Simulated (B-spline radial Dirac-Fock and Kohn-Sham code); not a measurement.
The computed values come from a radial finite-basis atomic code: multi-electron Dirac-Fock with separately optimised hole states, Breit and Lamb-shift corrections added in first order. Free atoms and ions in their tabulated ground configurations, energies from the vacuum level.

Question: Order these levels by binding energy, lowest first.
A. Pa³⁺ 5f
B. La²⁺ 5p1/2
C. Kr²⁺ 4p
D. No²⁺ 5f7/2
E. La³⁺ 5p3/2
F. Cf⁺ 6p3/2

Answer: D (23.88 eV), A (28.19 eV), F (32.16 eV), C (36.07 eV), B (41.69 eV), E (49.00 eV).
